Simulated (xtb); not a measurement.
The xtb input:
```
$ xtb mol.xyz --gfn 2 --opt vtight --json

# file mol.xyz
4

Sb    -0.02988941    -0.04904206     0.91502945
F     -1.31322049    -0.93969197    -0.27831387
F     -0.19026524     1.60488405    -0.30597625
F      1.42730057    -0.59640736    -0.29858220
```

What dipole moment does GFN2-xTB in xtb give?

5.23 D

Predict the total energy at the end of the optimisation from GFN2-xTB.

-33.079929 Ry

Estimate the HOMO-LUMO gap that GFN2-xTB returns for this input.

5.26 eV
